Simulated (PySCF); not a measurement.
**Question.** Give a PBE0-D3(BJ)/def2-SVP geometry of `C[Si]1(C)[Se][Si](C)(C)[Si](C)(C)[Se][Si]1(C)C`.

**Answer.** 
```
atom  x, y, z in Å
C1    -1.9105   -2.1186   -1.3296
Si2   -1.8671   -1.0478    0.2165
C3    -3.3933   -1.3840    1.2714
Se4   -0.1310   -1.5898    1.6311
Si5    1.7524   -1.2153    0.3584
C6     3.1570   -1.6867    1.5251
C7     1.8159   -2.2949   -1.1806
Si8    1.8702    1.0518   -0.2078
C9     3.4045    1.4031   -1.2456
C10    1.8930    2.1143    1.3443
Se11   0.1405    1.5938   -1.6302
Si12  -1.7478    1.2152   -0.3662
C13   -3.1463    1.6682   -1.5478
C14   -1.8295    2.3064    1.1639
H15   -1.1087   -1.8421   -2.0290
H16   -1.8078   -3.1851   -1.0774
H17   -2.8750   -1.9722   -1.8434
H18   -3.4203   -2.4392    1.5867
H19   -3.3960   -0.7569    2.1758
H20   -4.3103   -1.1714    0.6985
H21    3.0669   -2.7414    1.8303
H22    3.1477   -1.0652    2.4331
H23    4.1297   -1.5549    1.0240
H24    1.6142   -3.3484   -0.9321
H25    2.8195   -2.2274   -1.6317
H26    1.0840   -1.9639   -1.9309
H27    4.3157    1.1752   -0.6692
H28    3.4133    0.7930   -2.1617
H29    3.4390    2.4640   -1.5402
H30    1.0746    1.8426    2.0257
H31    1.8042    3.1825    1.0929
H32    2.8457    1.9584    1.8769
H33   -3.1202    1.0417   -2.4521
H34   -4.1224    1.5289   -1.0559
H35   -3.0634    2.7220   -1.8578
H36   -1.1219    1.9689    1.9346
H37   -1.6058    3.3552    0.9146
H38   -2.8447    2.2575    1.5906
```

Orientation and origin are arbitrary. Atoms count from 1 in this order. Si2 (four-coordinate silicon) is distorted tetrahedral (angles from 103.0° to 112.8°). All 4 Se–Si bonds measure 2.304 Å. The 6-membered ring Si2–Se4–Si5–Si8–Se11–Si12 has internal angles of 103.8° to 110.0°; it is puckered, 0.42 Å rms from its mean plane, widest ring torsion 67°. Of the pairs four or more bonds apart, H15···H26 is among the closest relative to their van der Waals radii: 2.20 Å, 92 % of the sum of Bondi's values.

Bonds between heavy atoms (Å): C1–Si2 1.881, Si2–C3 1.885, Si2–Se4 2.304, Se4–Si5 2.304, Si5–C6 1.886, Si5–C7 1.881, Si5–Si8 2.340, Si8–C9 1.885, Si8–C10 1.881, Si8–Se11 2.304, Se11–Si12 2.304, Si12–C13 1.886, Si12–C14 1.881, Si2–Si12 2.340.

Level of theory: PBE0-D3(BJ)/def2-SVP geometry optimisation, gas phase in PySCF 2.14.0.

Not checked by PBE0-D3(BJ)/def2-SVP frequencies. The numbers are those of one conformer (C1–Si2–Se4–Si5 61°, Si2–Se4–Si5–C6 -179°, Se4–Si5–Si8–C9 180°, Si5–Si8–Se11–Si12 63°).

The PBE0-D3(BJ)/def2-SVP geometry optimisation behind this (38 atoms in its input) took 22 min of wall time on 2 threads of Intel Xeon Platinum 8259CL, with a peak memory of 3.8 GiB. The host was shared, so the time is rough.
